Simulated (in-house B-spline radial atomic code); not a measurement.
Orbital energies and mean radii along the 35-electron series, configuration [Ar] 3d10 4s2 4p5. The effective charge is n√(-2ε), a non-relativistic measure. Computed with a B-spline radial code for spherical atoms: Dirac-Hartree-Fock, average of the configuration, finite nuclei.

```tsv
ion	Z	energy of 3s1/2 (Eh)	mean radius of 3s1/2 (bohr)	energy of 3p3/2 (Eh)	mean radius of 3p3/2 (bohr)	energy of 4p1/2 (Eh)	mean radius of 4p1/2 (bohr)	energy of 3d3/2 (Eh)	mean radius of 3d3/2 (bohr)	effective charge of 3s1/2
Ta38+	73	-161.05	0.20112	-141.73	0.20487	-69.543	0.40851	-127.33	0.17934	53.841
W39+	74	-167.82	0.19741	-147.56	0.20135	-72.813	0.39996	-132.87	0.17608	54.961
Re40+	75	-174.75	0.19379	-153.5	0.19795	-76.165	0.39171	-138.54	0.17293	56.085
Os41+	76	-181.85	0.19028	-159.57	0.19465	-79.599	0.38375	-144.32	0.16988	57.213
Ir42+	77	-189.12	0.18687	-165.76	0.19146	-83.118	0.37607	-150.22	0.16693	58.345
Pt43+	78	-196.56	0.18355	-172.07	0.18836	-86.721	0.36864	-156.25	0.16408	59.482
Au44+	79	-204.17	0.18031	-178.51	0.18535	-90.41	0.36146	-162.39	0.16132	60.623
Hg45+	80	-211.97	0.17717	-185.06	0.18243	-94.185	0.35451	-168.65	0.15864	61.769
Tl46+	81	-219.94	0.1741	-191.74	0.1796	-98.049	0.34778	-175.04	0.15604	62.919
Pb47+	82	-228.09	0.17111	-198.53	0.17684	-102	0.34125	-181.54	0.15352	64.075
Bi48+	83	-236.43	0.16819	-205.45	0.17416	-106.04	0.33493	-188.17	0.15107	65.236
Po49+	84	?	?	?	?	?	?	?	?	?
At50+	85	-253.68	0.16256	-219.66	0.16903	-114.4	0.32282	-201.78	0.14639	67.574
Rn51+	86	-262.59	0.15985	-226.95	0.16656	-118.72	0.31703	-208.77	0.14415	68.751
Fr52+	87	-271.71	0.1572	-234.37	0.16416	-123.14	0.31139	-215.89	0.14196	69.934
Ra53+	88	?	?	?	?	?	?	?	?	?
Ac54+	89	?	?	?	?	?	?	?	?	?
Th55+	90	-300.29	0.14959	-257.35	0.15732	-136.97	0.29538	-237.96	0.13576	73.52
Pa56+	91	-310.25	0.14716	-265.27	0.15515	-141.79	0.29031	-245.57	0.1338	74.73
U57+	92	-320.42	0.14479	-273.31	0.15304	-146.7	0.28538	-253.3	0.13189	75.944
Np58+	93	-330.83	0.14245	-281.47	0.15098	-151.72	0.28056	-261.16	0.13003	77.168
```

**Question.** Fill in the row of Po49+.

**Answer.** energy of 3s1/2 (Eh): -244.96; mean radius of 3s1/2 (bohr): 0.16534; energy of 3p3/2 (Eh): -212.5; mean radius of 3p3/2 (bohr): 0.17156; energy of 4p1/2 (Eh): -110.18; mean radius of 4p1/2 (bohr): 0.32878; energy of 3d3/2 (Eh): -194.91; mean radius of 3d3/2 (bohr): 0.1487; effective charge of 3s1/2: 66.402.

**Question.** Fill in the row of Ra53+.

**Answer.** energy of 3s1/2 (Eh): -281.03; mean radius of 3s1/2 (bohr): 0.15461; energy of 3p3/2 (Eh): -241.9; mean radius of 3p3/2 (bohr): 0.16182; energy of 4p1/2 (Eh): -127.65; mean radius of 4p1/2 (bohr): 0.30591; energy of 3d3/2 (Eh): -223.12; mean radius of 3d3/2 (bohr): 0.13984; effective charge of 3s1/2: 71.123.

**Question.** Fill in the row of Ac54+.

**Answer.** energy of 3s1/2 (Eh): -290.56; mean radius of 3s1/2 (bohr): 0.15207; energy of 3p3/2 (Eh): -249.57; mean radius of 3p3/2 (bohr): 0.15954; energy of 4p1/2 (Eh): -132.26; mean radius of 4p1/2 (bohr): 0.30057; energy of 3d3/2 (Eh): -230.48; mean radius of 3d3/2 (bohr): 0.13778; effective charge of 3s1/2: 72.319.

**Question.** How does the screening of 3s1/2 change?

**Answer.** Z less the effective charge goes from 19.16 at Z = 73 to 15.83 at Z = 93; as the effective charge is taken from the energy by the non-relativistic formula, relativistic binding enters this too.

Cost: 21 timed runs behind this took 0.54 to 1.2 s of wall time each (median 0.68 s), on one thread (processor not recorded).
